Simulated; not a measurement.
A short molecular-dynamics run on Al(py)Cl3 (C5H5AlCl3N).

```yaml
crystal:
  periodic: [false, false, false]
  atoms:
    - {symbol: Al, position_ang: [0.012428, -0.010796, -2.548669]}
    - {symbol: N, position_ang: [0.033918, -0.050365, -0.536709]}
    - {symbol: C, position_ang: [1.050510, 0.524262, 0.146813]}
    - {symbol: C, position_ang: [1.047690, 0.595799, 1.541856]}
    - {symbol: C, position_ang: [-0.036638, 0.053070, 2.246508]}
    - {symbol: C, position_ang: [-1.080720, -0.550765, 1.530581]}
    - {symbol: C, position_ang: [-1.010236, -0.587259, 0.136141]}
    - {symbol: H, position_ang: [1.875341, 0.913518, -0.470533]}
    - {symbol: H, position_ang: [1.890973, 1.070219, 2.062473]}
    - {symbol: H, position_ang: [-0.065777, 0.096217, 3.345786]}
    - {symbol: H, position_ang: [-1.945063, -0.996316, 2.042245]}
    - {symbol: H, position_ang: [-1.783077, -1.062354, -0.487990]}
    - {symbol: Cl, position_ang: [2.099671, 0.023714, -3.018517]}
    - {symbol: Cl, position_ang: [-1.042582, 1.791519, -2.976433]}
    - {symbol: Cl, position_ang: [-1.046419, -1.810463, -3.013534]}
basis:
  gaussian: {orbitals: def2-SVP}
magnetization: {spin_polarized: true, initial_magnetization: 0}
hamiltonian: {xc: {name: r2SCAN}, dispersion: d3bj}
md: {timestep: 2 fs, n_steps: 15, ensemble: nvt_langevin, temperature: 1500, initial_velocities: maxwell_boltzmann, friction: 0.01, seed: 623}
scf: {omitted_lower_state_checks: [starts]}
```

```sh
$ dft run in.yaml --threads 2 --pin off --events-out ev --progress --plain --max-ram 32768MiB --backend cuda --devices 0, --max-vram 18GiB
```

| step | time (fs) | potential energy (eV) | kinetic (eV) | T (K) |
| --- | --- | --- | --- | --- |
| 0 | 0.0 | -50903.2517 | 2.7145 | 1400 |
| 1 | 2.0 | -50902.5186 | 2.2384 | 1154 |
| 2 | 4.0 | -50902.2822 | 1.9227 | 992 |
| 3 | 6.0 | -50902.2167 | 1.8029 | 930 |
| 4 | 8.0 | -50901.4587 | 1.4980 | 773 |
| 5 | 10.0 | -50902.3636 | 2.3626 | 1219 |
| 6 | 12.0 | -50901.8152 | 2.3578 | 1216 |
| 7 | 14.0 | -50902.1029 | 2.8868 | 1489 |
| 8 | 16.0 | -50902.3426 | 3.0504 | 1573 |
| 9 | 18.0 | -50901.1877 | 2.6058 | 1344 |
| 10 | 20.0 | -50901.9495 | 2.8955 | 1493 |
| 11 | 22.0 | -50901.0093 | 2.2066 | 1138 |
| 12 | 24.0 | -50901.2592 | 2.4169 | 1247 |
| 13 | 26.0 | -50901.5737 | 2.5537 | 1317 |
| 14 | 28.0 | -50900.4077 | 2.0147 | 1039 |
| 15 | 30.0 | -50901.4862 | 2.9754 | 1535 |

Velocities are drawn at the set temperature; a run this short doesn't reach equilibrium. Under Langevin dynamics the printed temperature counts 3N degrees of freedom, so it starts below the set value.

Frames (Å, forces in eV/Å):

```xyz
15
time=0.0 fs
Al    0.012   -0.011   -2.549    0.007   -0.004    0.058
N     0.034   -0.050   -0.537    0.002   -0.005    0.149
C     1.051    0.524    0.147   -0.058   -0.035    0.000
C     1.048    0.596    1.542   -0.029   -0.011   -0.045
C    -0.037    0.053    2.247    0.004   -0.007   -0.061
C    -1.081   -0.551    1.531    0.027    0.015   -0.045
C    -1.010   -0.587    0.136    0.062    0.029    0.009
H     1.875    0.914   -0.471   -0.171   -0.066    0.165
H     1.891    1.070    2.062   -0.179   -0.101   -0.111
H    -0.066    0.096    3.346    0.007   -0.010   -0.239
H    -1.945   -0.996    2.042    0.186    0.095   -0.111
H    -1.783   -1.062   -0.488    0.145    0.105    0.160
Cl    2.100    0.024   -3.019   -0.161   -0.011    0.022
Cl   -1.043    1.792   -2.976    0.073   -0.126    0.028
Cl   -1.046   -1.810   -3.014    0.085    0.131    0.020
15
time=2.0 fs
Al    0.016   -0.021   -2.566    0.022    0.113    0.372
N     0.039   -0.054   -0.523   -0.291   -0.067   -1.207
C     1.041    0.514    0.151    2.149    1.293   -1.877
C     1.017    0.593    1.514    1.902    1.387    2.440
C    -0.017    0.074    2.246   -1.385   -1.276    2.283
C    -1.043   -0.559    1.521    1.664    1.422   -0.691
C    -1.018   -0.561    0.139   -1.228   -1.367   -1.461
H     1.945    0.984   -0.457   -1.993   -1.155    1.023
H     1.810    1.104    2.139   -0.448   -0.463   -1.195
H    -0.020    0.075    3.441   -0.038    0.137   -2.724
H    -1.888   -0.950    1.940   -2.368   -1.264    1.671
H    -1.876   -1.097   -0.511    2.053    1.358    1.403
Cl    2.095    0.024   -3.048   -0.130   -0.033    0.020
Cl   -1.036    1.792   -2.953    0.050   -0.122   -0.006
Cl   -1.054   -1.814   -2.992    0.042    0.038   -0.051
15
time=4.0 fs
Al    0.018   -0.029   -2.584    0.004    0.211    0.636
N     0.045   -0.057   -0.509   -0.799   -0.270   -2.518
C     1.041    0.503    0.143    2.157    1.703   -1.378
C     0.993    0.590    1.499    2.697    2.018    3.018
C    -0.001    0.093    2.255   -2.400   -2.407    1.785
C    -1.003   -0.562    1.508   -0.926    0.667    0.832
C    -1.033   -0.545    0.141   -0.567   -1.346   -1.650
H     1.925    1.026   -0.420   -1.711   -1.298    0.611
H     1.713    1.110    2.180    0.338   -0.137   -1.412
H     0.015    0.057    3.427   -0.117    0.325   -2.306
H    -1.915   -0.939    1.895   -0.818   -0.640    1.227
H    -1.914   -1.071   -0.484    2.198    1.383    1.267
Cl    2.089    0.027   -3.079   -0.093   -0.051    0.023
Cl   -1.029    1.794   -2.930    0.034   -0.129   -0.034
Cl   -1.061   -1.818   -2.971    0.007   -0.029   -0.100
15
time=6.0 fs
Al    0.019   -0.035   -2.601   -0.022    0.297    0.830
N     0.048   -0.059   -0.505   -1.144   -0.387   -3.262
C     1.052    0.495    0.131   -0.588    0.452    0.957
C     0.976    0.586    1.495    2.640    1.824    1.747
C     0.005    0.103    2.267   -2.879   -2.928   -2.085
C    -0.969   -0.562    1.500   -4.076   -0.336    1.760
C    -1.050   -0.536    0.135    2.265    0.027    0.127
H     1.828    1.019   -0.377    0.835    0.034   -1.001
H     1.643    1.091    2.169    1.606    0.714   -0.657
H     0.031    0.045    3.317   -0.088    0.313    1.575
H    -1.966   -0.942    1.889    1.364    0.149    0.482
H    -1.876   -0.989   -0.415    0.154    0.120   -0.307
Cl    2.083    0.032   -3.110   -0.071   -0.068    0.033
Cl   -1.023    1.799   -2.907    0.020   -0.139   -0.065
Cl   -1.072   -1.819   -2.951   -0.016   -0.072   -0.134
15
time=8.0 fs
Al    0.020   -0.041   -2.618   -0.069    0.334    0.960
N     0.047   -0.061   -0.514   -1.185   -0.336   -3.189
C     1.062    0.490    0.124   -3.491   -1.289    2.743
C     0.965    0.584    1.497    2.829    1.663    0.315
C     0.001    0.101    2.269   -2.463   -2.596   -4.494
C    -0.947   -0.560    1.500   -5.386   -0.794    1.079
C    -1.060   -0.530    0.124    7.152    2.312    3.566
H     1.760    0.998   -0.384    3.168    1.575   -2.395
H     1.651    1.078    2.123    2.016    1.104    0.021
H     0.037    0.039    3.262   -0.028    0.170    4.468
H    -1.966   -0.937    1.892    1.762    0.251    0.351
H    -1.837   -0.902   -0.338   -4.231   -2.093   -3.176
Cl    2.077    0.037   -3.141   -0.046   -0.082    0.032
Cl   -1.020    1.801   -2.882   -0.003   -0.116   -0.111
Cl   -1.083   -1.821   -2.931   -0.027   -0.101   -0.172
15
time=10.0 fs
Al    0.019   -0.045   -2.637   -0.104    0.360    1.058
N     0.042   -0.066   -0.532   -0.791   -0.127   -2.451
C     1.060    0.482    0.128   -0.238    1.004   -0.635
C     0.963    0.588    1.502    4.121    2.332    0.329
C    -0.011    0.088    2.258   -0.869   -1.870    1.637
C    -0.941   -0.559    1.506   -4.644   -0.787   -0.069
C    -1.049   -0.520    0.122    1.790   -0.101    0.877
H     1.822    1.025   -0.501   -0.377   -0.899    0.709
H     1.735    1.108    2.074    0.488    0.200   -0.434
H     0.042    0.031    3.373   -0.277    0.352   -0.869
H    -1.895   -0.930    1.909    0.386   -0.244    0.686
H    -1.960   -0.906   -0.361    0.625    0.111   -0.428
Cl    2.071    0.039   -3.173   -0.046   -0.094    0.020
Cl   -1.017    1.802   -2.855   -0.022   -0.083   -0.169
Cl   -1.097   -1.821   -2.910   -0.042   -0.156   -0.261
15
time=12.0 fs
Al    0.017   -0.049   -2.658   -0.102    0.460    1.136
N     0.033   -0.069   -0.557   -0.087    0.183   -1.152
C     1.060    0.477    0.136    0.771    1.576   -2.596
C     0.971    0.600    1.512    4.647    2.492    0.223
C    -0.025    0.071    2.250    1.111   -0.546    3.943
C    -0.946   -0.562    1.510   -2.231   -0.095   -1.408
C    -1.034   -0.511    0.124   -1.401   -1.227   -0.675
H     1.876    1.020   -0.602   -1.728   -1.642    2.258
H     1.838    1.153    2.012   -1.087   -0.675   -0.572
H     0.040    0.033    3.452   -0.443    0.251   -2.887
H    -1.794   -0.931    1.958   -2.218   -1.294    1.425
H    -2.056   -0.909   -0.405    2.962    0.960    0.884
Cl    2.067    0.035   -3.206   -0.097   -0.100    0.026
Cl   -1.015    1.808   -2.827   -0.015   -0.086   -0.234
Cl   -1.111   -1.816   -2.885   -0.082   -0.256   -0.373
15
time=14.0 fs
Al    0.014   -0.051   -2.679   -0.105    0.580    1.186
N     0.022   -0.072   -0.585    0.740    0.532    0.327
C     1.061    0.472    0.137    0.163    1.056   -2.473
C     0.992    0.619    1.527    3.417    1.509   -1.127
C    -0.033    0.055    2.250    2.700    0.678    3.290
C    -0.955   -0.566    1.512   -2.676   -0.511   -0.567
C    -1.023   -0.503    0.125   -2.206   -1.283   -1.112
H     1.866    0.953   -0.610   -1.360   -1.184    2.135
H     1.900    1.180    1.919   -1.269   -0.692    0.151
H     0.034    0.043    3.424   -0.502    0.062   -2.310
H    -1.767   -0.953    2.070   -1.319   -0.830    0.254
H    -2.040   -0.852   -0.419    2.704    0.659    0.972
Cl    2.063    0.028   -3.241   -0.149   -0.103    0.041
Cl   -1.014    1.817   -2.798    0.006   -0.115   -0.299
Cl   -1.122   -1.810   -2.858   -0.143   -0.357   -0.470
15
time=16.0 fs
Al    0.011   -0.050   -2.700   -0.043    0.704    1.225
N     0.013   -0.078   -0.615    1.406    0.810    1.880
C     1.066    0.468    0.125   -2.756   -0.657    0.406
C     1.023    0.645    1.540    0.345   -0.616   -2.780
C    -0.030    0.042    2.264    3.159    1.354   -1.956
C    -0.975   -0.571    1.517   -2.783   -0.795    1.274
C    -1.022   -0.502    0.127    0.562   -0.101    0.104
H     1.809    0.841   -0.530    1.428    0.521   -0.375
H     1.911    1.192    1.829    0.060    0.151    1.177
H     0.015    0.058    3.305   -0.324   -0.055    2.046
H    -1.780   -0.992    2.193    0.255    0.113   -1.524
H    -1.912   -0.747   -0.400   -0.869   -0.706   -0.633
Cl    2.059    0.022   -3.278   -0.234   -0.105    0.065
Cl   -1.013    1.828   -2.768    0.023   -0.150   -0.361
Cl   -1.130   -1.804   -2.831   -0.230   -0.466   -0.548
15
time=18.0 fs
Al    0.005   -0.052   -2.723    0.114    0.928    1.277
N     0.006   -0.083   -0.640    1.971    0.968    3.208
C     1.069    0.462    0.113   -6.150   -2.081    3.481
C     1.052    0.672    1.547   -1.883   -2.263   -3.592
C    -0.015    0.032    2.272    2.644    1.386   -5.675
C    -1.007   -0.576    1.530   -1.106   -0.273    1.602
C    -1.024   -0.504    0.132    4.813    1.103    2.580
H     1.795    0.758   -0.462    4.792    1.976   -3.264
H     1.925    1.217    1.774    0.970    0.702    1.632
H    -0.015    0.071    3.260   -0.217    0.039    4.965
H    -1.787   -1.021    2.244    0.410    0.387   -1.899
H    -1.812   -0.663   -0.398   -5.690   -1.898   -3.351
Cl    2.057    0.014   -3.314   -0.371   -0.105    0.097
Cl   -1.013    1.840   -2.737    0.061   -0.228   -0.424
Cl   -1.136   -1.797   -2.806   -0.360   -0.641   -0.637
15
time=20.0 fs
Al   -0.001   -0.054   -2.746    0.205    1.179    1.362
N     0.003   -0.085   -0.653    2.278    0.958    3.891
C     1.058    0.452    0.111    0.059    0.426   -0.789
C     1.070    0.695    1.540   -1.498   -2.126   -2.995
C     0.009    0.030    2.257    1.084    1.293    0.659
C    -1.046   -0.583    1.548    1.611    0.888    0.333
C    -1.010   -0.501    0.147   -2.637   -0.379   -2.333
H     1.946    0.772   -0.515   -0.926   -0.238    0.658
H     1.960    1.274    1.776   -0.141   -0.071    1.180
H    -0.059    0.081    3.392    0.236   -0.105   -1.316
H    -1.793   -1.028    2.217   -0.457   -0.028   -0.923
H    -1.931   -0.655   -0.524    0.974   -0.530    1.409
Cl    2.053    0.004   -3.349   -0.469   -0.104    0.107
Cl   -1.015    1.853   -2.710    0.129   -0.369   -0.479
Cl   -1.142   -1.790   -2.779   -0.449   -0.795   -0.764
15
time=22.0 fs
Al   -0.001   -0.054   -2.767    0.153    1.285    1.475
N     0.008   -0.085   -0.652    2.100    0.803    3.889
C     1.051    0.445    0.106    2.576    1.373   -1.840
C     1.087    0.716    1.525   -1.043   -1.808   -1.921
C     0.041    0.036    2.241   -0.988    0.720    2.434
C    -1.082   -0.582    1.564    4.523    2.211   -1.547
C    -1.003   -0.498    0.158   -4.542   -0.720   -3.242
H     2.060    0.778   -0.545   -2.885   -0.845    1.566
H     1.982    1.322    1.836   -1.061   -0.790    0.415
H    -0.107    0.077    3.457    0.868    0.005   -3.010
H    -1.818   -1.044    2.149   -1.576   -0.675    0.491
H    -2.009   -0.669   -0.591    2.620   -0.146    2.547
Cl    2.049   -0.004   -3.385   -0.514   -0.101    0.108
Cl   -1.015    1.867   -2.684    0.206   -0.517   -0.522
Cl   -1.148   -1.787   -2.757   -0.437   -0.796   -0.844
15
time=24.0 fs
Al    0.000   -0.052   -2.785    0.078    1.278    1.635
N     0.018   -0.085   -0.640    1.537    0.517    3.404
C     1.054    0.439    0.096    3.058    1.499   -1.414
C     1.105    0.733    1.505   -1.421   -2.074   -0.850
C     0.075    0.046    2.234   -2.460    0.207    1.820
C    -1.100   -0.569    1.575    4.499    1.777   -1.682
C    -1.009   -0.501    0.164   -3.885   -0.411   -2.561
H     2.074    0.735   -0.517   -2.789   -0.657    1.174
H     1.973    1.323    1.916   -0.975   -0.791   -0.206
H    -0.131    0.064    3.406    1.273    0.234   -2.256
H    -1.888   -1.085    2.094   -0.463    0.023    0.248
H    -1.988   -0.676   -0.537    2.233   -0.170    1.985
Cl    2.045   -0.011   -3.423   -0.563   -0.093    0.124
Cl   -1.013    1.879   -2.658    0.268   -0.627   -0.560
Cl   -1.156   -1.785   -2.741   -0.390   -0.713   -0.861
15
time=26.0 fs
Al   -0.001   -0.049   -2.804    0.046    1.195    1.823
N     0.032   -0.089   -0.619    0.772    0.211    2.599
C     1.066    0.438    0.086    0.828    0.787    0.448
C     1.119    0.744    1.481   -2.316   -2.638    0.274
C     0.103    0.054    2.234   -2.727   -0.026   -2.197
C    -1.101   -0.550    1.584    3.170    0.591   -1.508
C    -1.022   -0.505    0.167    0.946    0.795    0.762
H     1.991    0.667   -0.440   -0.076    0.211   -0.730
H     1.934    1.292    1.989   -0.211   -0.317   -0.490
H    -0.119    0.053    3.269    0.969    0.441    1.760
H    -1.965   -1.126    2.054    1.232    1.120   -0.224
H    -1.870   -0.677   -0.404   -1.962   -1.001   -1.240
Cl    2.042   -0.019   -3.461   -0.637   -0.081    0.152
Cl   -1.010    1.887   -2.633    0.307   -0.688   -0.595
Cl   -1.165   -1.784   -2.726   -0.344   -0.599   -0.836
15
time=28.0 fs
Al    0.001   -0.047   -2.817   -0.018    1.080    1.956
N     0.049   -0.093   -0.596   -0.233   -0.163    1.708
C     1.077    0.442    0.080   -3.604   -0.350    3.093
C     1.126    0.741    1.457   -2.605   -2.630    1.476
C     0.122    0.061    2.229   -2.510   -0.142   -6.063
C    -1.091   -0.529    1.587    2.174   -0.157   -1.396
C    -1.029   -0.507    0.175    6.415    2.377    3.833
H     1.909    0.614   -0.398    4.760    1.357   -3.596
H     1.886    1.258    2.047    0.424    0.047   -0.671
H    -0.088    0.049    3.191    0.390    0.495    5.597
H    -2.006   -1.137    2.013    2.025    1.610   -0.175
H    -1.805   -0.714   -0.320   -6.601   -2.253   -4.501
Cl    2.038   -0.029   -3.501   -0.697   -0.068    0.187
Cl   -1.005    1.893   -2.608    0.347   -0.740   -0.622
Cl   -1.174   -1.784   -2.711   -0.266   -0.462   -0.825
15
time=30.0 fs
Al    0.008   -0.044   -2.824   -0.177    0.959    2.013
N     0.065   -0.092   -0.568   -1.431   -0.742    0.586
C     1.075    0.447    0.082    2.571    0.918   -0.819
C     1.122    0.728    1.437   -1.507   -1.609    2.782
C     0.133    0.071    2.205   -3.859   -0.457    1.192
C    -1.076   -0.505    1.584    1.873   -0.158   -0.840
C    -1.017   -0.500    0.200   -1.901   -0.292   -2.539
H     2.012    0.623   -0.502   -0.737    0.265   -0.019
H     1.854    1.238    2.087    0.388   -0.053   -1.122
H    -0.058    0.048    3.335    1.396    0.522   -1.238
H    -1.989   -1.089    1.969    1.619    1.244    0.345
H    -1.978   -0.840   -0.401    2.209    0.577    0.979
Cl    2.034   -0.042   -3.540   -0.731   -0.056    0.223
Cl   -1.000    1.898   -2.585    0.406   -0.813   -0.647
Cl   -1.184   -1.784   -2.694   -0.118   -0.306   -0.896
```

Run time 65 s (2 threads of AMD EPYC 7R13 on a shared host and a share (18 GiB) of an NVIDIA H100 80GB HBM3), peak host memory 0.98 GiB.
